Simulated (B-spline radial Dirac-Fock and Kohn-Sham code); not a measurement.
Method: multi-electron Dirac-Fock with separately optimised hole states, Breit and Lamb-shift corrections added in first order. Computed with an atomic code on a B-spline grid. Free neutral atoms.

Problem. Order these X-ray lines by photon energy, lowest first.
A. Bi Lα2
B. Lr Mγ
C. Hg Lα2
D. Ho Lγ5
E. Ho Lα2
F. Te Lβ7

Solution. F (4332.1 eV), B (4753.1 eV), E (6680.2 eV), D (8479.1 eV), C (9896.8 eV), A (10729.4 eV).
